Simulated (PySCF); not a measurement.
CH6Cl2Si2, SMILES C[Si]([SiH3])(Cl)Cl. Atoms are numbered in the order given.

```xyz
11

C     -0.5963     2.0948     0.0000
Si    -0.1065     0.2916     0.0000
Si     2.1880    -0.1678     0.0000
Cl    -0.9263    -0.6144    -1.6888
Cl    -0.9263    -0.6144     1.6888
H     -0.2000     2.5982    -0.8963
H     -1.6938     2.1882     0.0000
H     -0.2000     2.5982     0.8963
H      2.3868    -1.6412     0.0000
H      2.8192     0.4225     1.2132
H      2.8192     0.4225    -1.2132
```

Geometry: TPSSh-D3(BJ)/def2-SVP.

Calculation: HF/def2-TZVP (PySCF).

Atomic charges (e):

```json
[
 {"atom": "C1", "IAO": "-0.70", "meta-Löwdin": "-0.57"},
 {"atom": "Si2", "IAO": "0.98", "meta-Löwdin": "0.89"},
 {"atom": "Si3", "IAO": "0.47", "meta-Löwdin": "0.37"},
 {"atom": "Cl4", "IAO": "-0.37", "meta-Löwdin": "-0.35"},
 {"atom": "Cl5", "IAO": "-0.37", "meta-Löwdin": "-0.35"},
 {"atom": "H6", "IAO": "0.15", "meta-Löwdin": "0.12"},
 {"atom": "H7", "IAO": "0.15", "meta-Löwdin": "0.12"},
 {"atom": "H8", "IAO": "0.15", "meta-Löwdin": "0.12"},
 {"atom": "H9", "IAO": "-0.14", "meta-Löwdin": "-0.11"},
 {"atom": "H10", "IAO": "-0.15", "meta-Löwdin": "-0.12"},
 {"atom": "H11", "IAO": "-0.15", "meta-Löwdin": "-0.12"}
]
```

Computed Mayer and Wiberg (Löwdin basis) orders of the bonds:
```
bond     Mayer  Wiberg
-------  -----  ------
C1–Si2    0.99    1.22
Si2–Si3   0.97    1.07
Si2–Cl4   1.04    1.72
Si2–Cl5   1.04    1.72
C1–H6     0.95    0.90
C1–H7     0.95    0.90
C1–H8     0.95    0.90
Si3–H9    0.97    0.96
Si3–H10   0.96    0.96
Si3–H11   0.96    0.96
```
